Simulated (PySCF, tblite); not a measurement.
Parent: `[CH2:1]=[CH:2][CH2:3][P:4]([CH3:5])[C:6](=[CH2:7])[CH3:8]` with C1–C2–C3–P4 98°, C2–C3–P4–C5 65°, C3–P4–C6–C7 -120°, C7H13P.

Structures optimised with GFN2-xTB, isolated species. One conformer each, not checked by frequencies here.

| coordinate of the parent | value |
| --- | --- |
| C1=C2 | 1.321 Å |
| C2–C3 | 1.487 Å |
| C3–P4 | 1.885 Å |
| P4–C5 | 1.850 Å |
| P4–C6 | 1.838 Å |
| C6=C7 | 1.326 Å |
| C6–C8 | 1.500 Å |
| C1–C2–C3 | 124.1° |
| C2–C3–P4 | 110.9° |
| C3–P4–C5 | 98.1° |
| C3–P4–C6 | 96.9° |
| C5–P4–C6 | 101.4° |
| P4–C6–C7 | 124.1° |
| P4–C6–C8 | 113.7° |
| C7–C6–C8 | 122.0° |

Task: In one relative the bonds that all share with the parent change as follows (parent's numbers): C1–C2 0.000, C2–C3 +0.003, C3–P4 -0.023, P4–C5 -0.012, P4–C6 -0.001, C6–C7 -0.001, C6–C8 -0.004 Å. Which is it?
A. `[CH2:1]=[CH:2][CH2:3][P@@:4](=[CH2:5])([CH3:6])[C:7](=[CH2:8])[CH3:9]` with C1–C2–C3–P4 103°, C2–C3–P4–C5 161°, C3–P4–C7–C8 89°
B. `[CH2:1]=[CH:2][CH2:3][P@@:4]([CH3:5])(=[NH:6])[C:7](=[CH2:8])[CH3:9]` with C1–C2–C3–P4 103°, C2–C3–P4–C5 51°, C3–P4–C7–C8 -93°
C. `[CH2:1]=[CH:2][CH2:3][P@:4]([CH3:5])(=[S:6])[C:7](=[CH2:8])[CH3:9]` with C1–C2–C3–P4 -115°, C2–C3–P4–C5 66°, C3–P4–C7–C8 112°

Result: C. The changes in all of them (Å):

```json
{"SMILES": "C=CC[P@@](C)(=N)C(=C)C", "C1–C2": "+0.001", "C2–C3": "-0.001", "C3–P4": "-0.048", "P4–C5": "+0.002", "P4–C6": "+0.006", "C6–C7": "-0.001", "C6–C8": "-0.007"}
{"SMILES": "C=CC[P@](C)(=S)C(=C)C", "C1–C2": "0.000", "C2–C3": "+0.003", "C3–P4": "-0.023", "P4–C5": "-0.012", "P4–C6": "-0.001", "C6–C7": "-0.001", "C6–C8": "-0.004"}
{"SMILES": "C=CC[P@@](=C)(C)C(=C)C", "C1–C2": "+0.001", "C2–C3": "0.000", "C3–P4": "-0.033", "P4–C5": "+0.028", "P4–C6": "-0.017", "C6–C7": "0.000", "C6–C8": "-0.004"}
```

Atoms are paired thus: C=CC[P@@](C)(=N)C(=C)C: C1 = C1, C2 = C2, C3 = C3, P4 = P4, C5 = C5, C6 = C7, C7 = C8, C8 = C9; C=CC[P@](C)(=S)C(=C)C: C1 = C1, C2 = C2, C3 = C3, P4 = P4, C5 = C5, C6 = C7, C7 = C8, C8 = C9; C=CC[P@@](=C)(C)C(=C)C: C1 = C1, C2 = C2, C3 = C3, P4 = P4, C5 = C6, C6 = C7, C7 = C8, C8 = C9.

The numbers are calculated, not measured.

Run times: 3 of the runs behind this (inputs of 21 to 24 atoms) needed 1.3 to 52 s of wall time each, on one thread of Arm Neoverse V2 (where recorded). Some hosts were shared, so the times are rough.
